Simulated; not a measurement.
One change: `C[CH2][AlH][I]` becomes `C[CH2][AlH][AlH][SiH3]`.

PBE0-D4/def2-TZVP geometries, multiplicity 1. Each molecule was computed in one conformer, which needn't be the lowest.

Elements past krypton have def2 core potentials.

```
                                          property  `C[CH2][AlH][I]`
           HOMO–LUMO gap (ωB97M-V/def2-TZVPP) / eV              9.75
  size of the dipole moment (B3LYP/def2-TZVPP) / D              1.82
             HOMO energy (ωB97M-V/def2-TZVPP) / eV             -9.55
             HOMO–LUMO gap (B3LYP/def2-TZVPP) / eV              5.60
                HOMO energy (PBE0/def2-TZVPP) / eV             -7.43
size of the dipole moment (ωB97M-V/def2-TZVPP) / D              1.90
```

Task: What does the change do to each property? (An estimate is asked.)

Result: the program gave:
```tsv
property	`C[CH2][AlH][AlH][SiH3]`	shift
HOMO–LUMO gap (ωB97M-V/def2-TZVPP) / eV	7.72	-2.03
size of the dipole moment (B3LYP/def2-TZVPP) / D	1.28	-0.54
HOMO energy (ωB97M-V/def2-TZVPP) / eV	-8.37	1.18
HOMO–LUMO gap (B3LYP/def2-TZVPP) / eV	3.90	-1.70
HOMO energy (PBE0/def2-TZVPP) / eV	-6.51	0.92
size of the dipole moment (ωB97M-V/def2-TZVPP) / D	1.34	-0.56
```

With PBE0 the HOMO rises by 0.92 eV and the LUMO falls by 0.87 eV, so the gap narrows by about 1.79 eV. PBE moves the HOMO by 0.75 eV and ωB97M-V by 1.18 eV. Dipoles are sizes alone; their direction can turn.

B3LYP here is the variant with VWN-RPA as its local correlation; programs differ in this.

Spin–orbit coupling is left out; it splits and shifts lone-pair levels of the heavy atoms by tenths of an eV.

Positive LUMOs are unbound, so they and the gaps depend on the basis.

Wall-clock times of runs on species here (10 to 15 atoms): PBE0-D4/def2-TZVPP single point (2 runs), 2.8 to 3.2 s each; wB97M-V/def2-TZVPP single point (2 runs), 9 to 13 s each; PBE0-D4/def2-TZVP relaxation (2 runs), 20 to 41 s each. They ran on 4 threads of Arm Neoverse V1 or Intel Xeon 6975P-C. The hosts were shared, and the program was a development build.
